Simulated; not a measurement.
Input (RI-MP2/def2-QZVPPD):
A basis named .json is the Basis Set Exchange file of that set.

Input:
```yaml
crystal:
  periodic: [false, false, false]
  atoms:
    - {symbol: O, position_ang: [-0.09193863, -0.02710770, -0.06464349]}
    - {symbol: H, position_ang: [-0.07509175, -0.02177006, 0.94300683]}
    - {symbol: H, position_ang: [0.81060081, 0.23863167, -0.42585893]}
basis:
  gaussian:
    orbitals: def2-QZVPPD.json
    fitting: {mean_field: def2-universal-jkfit, correlation: def2-QZVPPD-RIFIT.json}
total_charge: 2
magnetization: {spin_polarized: true, initial_magnetization: 2}
correlation: {method: mp2, electrons: outside_noble_gas}
```

End of the output:

```
integrals: 0.03 GiB planned
113 factors; integrals over basis functions are off by at most 1.3e0 eV
287 factors; integrals over basis functions are off by at most 5.9e-1 eV
mean field: 0.17 GiB planned
mean field evaluation 1: about -2031.4614 eV, gradient 2.9e1 eV
mean field evaluation 2: about -2033.5171 eV, gradient 7.8e0 eV
mean field evaluation 4: about -2033.6875 eV, gradient 4.6e-1 eV
mean field evaluation 8: about -2033.6900 eV, gradient 2.4e-6 eV
mean field -2033.69003449 eV, -74.7367302828 hartree, gradient 2.4e-6 eV, S^2 2.011104; 0 other end points of the search recorded, 0 dependent functions left out
1 core orbitals not correlated
reference -2033.69003449 eV, -74.7367302828 hartree; 4, 2 occupied and 127, 129 virtual orbitals, 287 factors
second order -4.16856828 eV of doubles, -0.00000000 eV of singles
Total energy: -2037.85860277 eV, -74.8899223417 hartree
```

This state (charge 2, triplet) is run at the relaxed geometry of the species with charge 1 and multiplicity 2.
